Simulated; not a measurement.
Species: Fm4+. Configuration: [Rn] 5f10 (the NIST ground configuration).

All-electron calculation, Dirac Kohn-Sham, exchange-only B88, spin-unpolarised, spherical densities, point nucleus; open shells are shared between the two j in proportion to 2j + 1. Program: a radial shooting solver on a logarithmic mesh with Libxc functionals.

Energy parts (hartree):
total: -34916.0129
kinetic: 45299.6703
electron-nucleus: -92347.4517
Hartree: 12687.7265
exchange: -555.9580

Orbitals (lengths in bohr, moments of r in powers of bohr):
| orbital | occ. | eigenvalue (hartree) | <r^2> | <r^4> | small-component weight |
|---|---|---|---|---|---|
| 1s1/2 | 2 | -5241.387 | 0.0002039 | 1.230e-07 | 1.56e-01 |
| 2s1/2 | 2 | -1012.641 | 0.002963 | 0.00001595 | 3.74e-02 |
| 2p1/2 | 2 | -978.4286 | 0.002003 | 8.891e-06 | 3.75e-02 |
| 2p3/2 | 4 | -763.1655 | 0.003160 | 0.00001968 | 3.05e-02 |
| 3s1/2 | 2 | -263.4318 | 0.01928 | 0.0005673 | 1.30e-02 |
| 3p1/2 | 2 | -248.0041 | 0.01718 | 0.0004743 | 1.29e-02 |
| 3p3/2 | 4 | -197.3166 | 0.02321 | 0.0008437 | 1.08e-02 |
| 3d3/2 | 4 | -173.9647 | 0.01722 | 0.0005221 | 1.07e-02 |
| 3d5/2 | 6 | -164.2472 | 0.01880 | 0.0006114 | 1.03e-02 |
| 4s1/2 | 2 | -71.47881 | 0.08791 | 0.01106 | 4.87e-03 |
| 4p1/2 | 2 | -64.38618 | 0.08685 | 0.01104 | 4.76e-03 |
| 4p3/2 | 4 | -50.62411 | 0.1126 | 0.01839 | 3.95e-03 |
| 4d3/2 | 4 | -39.68706 | 0.1096 | 0.01837 | 3.74e-03 |
| 4d5/2 | 6 | -37.24961 | 0.1174 | 0.02099 | 3.55e-03 |
| 4f5/2 | 6 | -22.83692 | 0.1062 | 0.01953 | 3.21e-03 |
| 4f7/2 | 8 | -22.15983 | 0.1098 | 0.02080 | 3.13e-03 |
| 5s1/2 | 2 | -17.73424 | 0.3587 | 0.1796 | 1.69e-03 |
| 5p1/2 | 2 | -14.81820 | 0.3826 | 0.2077 | 1.59e-03 |
| 5p3/2 | 4 | -11.24172 | 0.4959 | 0.3495 | 1.28e-03 |
| 5d3/2 | 4 | -7.03340 | 0.5968 | 0.5322 | 1.07e-03 |
| 5d5/2 | 6 | -6.50258 | 0.6425 | 0.6182 | 1.00e-03 |
| 6s1/2 | 2 | -3.80150 | 1.673 | 3.980 | 4.30e-04 |
| 6p1/2 | 2 | -2.90346 | 2.030 | 5.997 | 3.53e-04 |
| 6p3/2 | 4 | -2.28881 | 2.772 | 11.18 | 2.58e-04 |
| 5f5/2 | 4.28571 | -1.86960 | 1.229 | 2.858 | 5.72e-04 |
| 5f7/2 | 5.71429 | -1.78879 | 1.297 | 3.202 | 5.47e-04 |
| 6d3/2 | 0 | -1.28761 | 4.890 | 36.56 | 1.42e-04 |
| 6d5/2 | 0 | -1.23495 | 5.288 | 42.54 | 1.31e-04 |
| 7s1/2 | 0 | -1.22986 | 8.324 | 96.01 | 9.46e-05 |

The highest occupied level is 5f7/2 at -48.675 eV. For comparison, the ionisation energy in NIST's Atomic Spectra Database is 55 eV (theoretical). In exact Kohn-Sham theory the highest level is minus the ionisation energy, but local and semilocal functionals leave it too shallow, through self-interaction and a potential that decays too fast; potentials with the right tail come closer. Summed over all electrons, <r^2> = 44.71 bohr^2, which gives a Langevin (diamagnetic) susceptibility term of -35.4 x 10^-6 cm^3/mol.

Beside tabulated values, note that spin-unpolarised runs miss the spin-polarisation part of the exchange energy of open shells.

Time and hardware: the run behind this needed 0.21 s (wall time) on one thread (processor not recorded).
